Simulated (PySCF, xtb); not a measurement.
C2H10OSi3, SMILES C([SiH3])[Si@H](C=O)[SiH3]. The values are those of a single conformer.

Harmonic wavenumbers (cm⁻¹) from GFN2-xTB in xtb at its own minimum, in rising order: 32, 36, 45, 78, 98, 112, 147, 182, 358, 428, 441, 444, 490, 514, 571, 603, 657, 700, 718, 751, 783, 788, 791, 799, 807, 812, 820, 1011, 1131, 1367, 1443, 1726, 2138, 2226, 2236, 2239, 2250, 2252, 2259, 2660, 2960, 2972.

Problem. What does B3LYP-D3(BJ)/def2-SVP (PySCF) give at its own minimum? (An estimate is asked for; the answer gives what the named calculation found.)

Solution. 42, 62, 85, 108, 132, 153, 171, 202, 370, 424, 463, 493, 516, 551, 596, 692, 721, 743, 772, 828, 868, 903, 942, 944, 946, 956, 959, 1023, 1080, 1378, 1384, 1776, 2196, 2207, 2215, 2218, 2221, 2223, 2224, 2800, 3037, 3096. Paired by order, the mean absolute difference is 57 cm⁻¹ and the zero-point energies are 62.7 and 65.4 kcal/mol.
